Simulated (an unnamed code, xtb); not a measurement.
One start relaxed at several levels (xtb for GFN2-xTB, else the unnamed code in def2-TZVP; the unnamed code runs restricted): C3H12Si2 (intended: SMILES CCC([SiH3])[SiH3]), torsions set: C1-C2-C3-Si4 = 120 deg, H6-C1-C2-C3 = 0 deg, Si5-C3-Si4-H12 = 180 deg.

```xyz
17

C     -1.6257    -1.0044    -0.3261
C     -0.1136    -1.1996    -0.4448
C      0.6590     0.1311    -0.4135
Si     1.8489     0.1537     1.0361
Si    -0.4811     1.6171    -0.2462
H     -1.8792     0.0721    -0.2392
H     -1.9941    -1.5206     0.5855
H     -2.1431    -1.4357    -1.2093
H      0.2374    -1.8700     0.3704
H      0.0804    -1.7139    -1.4119
H      1.2586     0.2440    -1.3416
H      2.7606    -0.9963     0.9419
H      1.0933     0.0810     2.2956
H      2.6291     1.3996     1.0097
H     -1.3233     1.7490    -1.4437
H     -1.3315     1.4536     0.9422
H      0.3244     2.8394    -0.1053
```
Charge 0, spin multiplicity 1.

Bonds are judged by distance (1.2 times the sum of covalent radii, 1.32 for bridging hydrogen, 1.5 where pieces are held stiffly; atoms across a flat four-ring of two O, N, S or halogen bridges, and doubly bridged s-block atoms, are not joined).

```csv
level,first stationary point,lowering from it (kcal/mol),final structure,point group,C–C bonds (Å),C–Si bonds (Å),C–H bonds (Å),lowest mode (cm⁻¹),"rough cost (core-s, shared machine)"
GFN2-xTB,minimum,0.0,same bonds,Cs,1.522 to 1.533,1.906 to 1.907,1.088 to 1.098,81,-
PBE,minimum,0.0,same bonds,Cs,1.530 to 1.551,1.895,1.099 to 1.107,47,500
PBE0,minimum,0.0,same bonds,Cs,[?],[?],[?],44,1000
```

Task: Estimate the withheld PBE0 entries.

Result: 
- PBE0, C–C bonds (Å): 1.521 to 1.541
- PBE0, C–Si bonds (Å): 1.882
- PBE0, C–H bonds (Å): 1.092 to 1.100

PBE: Another start of this set ends 0.63 kcal/mol lower at this level (same bonds; that end against this one: another conformation, C–C–C–Si torsions 62/173° against 65°; C1).
PBE0: Another start of this set ends 0.61 kcal/mol lower at this level (same bonds; that end against this one: another conformation, C–C–C–Si torsions 61/174° against 64/65°; C1).
